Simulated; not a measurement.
Basis-set series for C6H14Cl2O2Ti, SMILES `CC(C)[O][Ti]([Cl])([Cl])[O]C(C)C`. Charge 0, multiplicity 1. Geometry: relaxed with PBE0-D4/def2-TZVP. It is one conformer, not always the lowest.

```xyz
25

C    -0.5287   -0.3324    3.3165
C    -1.0725    0.4252    2.1235
C    -2.0668    1.5000    2.5091
O     0.0056    1.0296    1.4383
Ti    0.9943    1.1137   -0.0019
Cl    3.0808    0.5350    0.4785
Cl    0.9085    3.1507   -0.8758
O     0.3829   -0.0194   -1.1673
C     0.2998   -0.8409   -2.3137
C     0.7425   -0.0506   -3.5267
C     1.1241   -2.0899   -2.0847
H     0.1972   -1.0832    2.9996
H    -1.3407   -0.8357    3.8461
H    -0.0355    0.3548    4.0075
H    -1.5501   -0.2809    1.4310
H    -2.9281    1.0543    3.0118
H    -2.4187    2.0354    1.6260
H    -1.6016    2.2190    3.1870
H    -0.7574   -1.1133   -2.4210
H     1.7968    0.2222   -3.4371
H     0.6148   -0.6477   -4.4323
H     0.1562    0.8639   -3.6269
H     0.7788   -2.6246   -1.1983
H     2.1752   -1.8281   -1.9438
H     1.0427   -2.7571   -2.9455
```

```tsv
functional	basis	functions	energy (Eh)	HOMO (eV)	LUMO (eV)
PBE0-D4	def2-SVP	249	-2156.04067	-8.27	-2.09
PBE0-D4	def2-TZVPP	592	-2156.90054	-8.41	-2.07
ωB97M-V	def2-SVP	249	-2156.67407	-10.45	0.09
ωB97M-V	def2-TZVPP	592	-2157.55002	-10.66	0.05
```

Question: Give the rows for def2-QZVPP. (Best estimate.)

Answer: the program gave:
| functional | basis | functions | energy (Eh) | HOMO (eV) | LUMO (eV) |
| --- | --- | --- | --- | --- | --- |
| PBE0-D4 | def2-QZVPP | 1109 | -2156.96491 | -8.43 | -2.10 |
| ωB97M-V | def2-QZVPP | 1109 | -2157.61133 | -10.68 | 0.00 |

Positive LUMOs are unbound and depend on the basis. Scalar relativity is left out up to krypton.

Wall times of runs on this molecule (25 atoms): PBE0-D4/def2-SVP single point, 3.7 s on 11 threads; B97M-V/def2-TZVPP single point, 8.5 s on one NVIDIA H100 GPU, with 11 threads; wB97M-V/def2-SVP single point, 10 s on 11 threads; PBE0-D4/def2-TZVP relaxation, 37 s on one NVIDIA H100 GPU, with 11 threads. The processor was AMD EPYC 7R13. The hosts were shared, so the times are rough. The program was a development build.
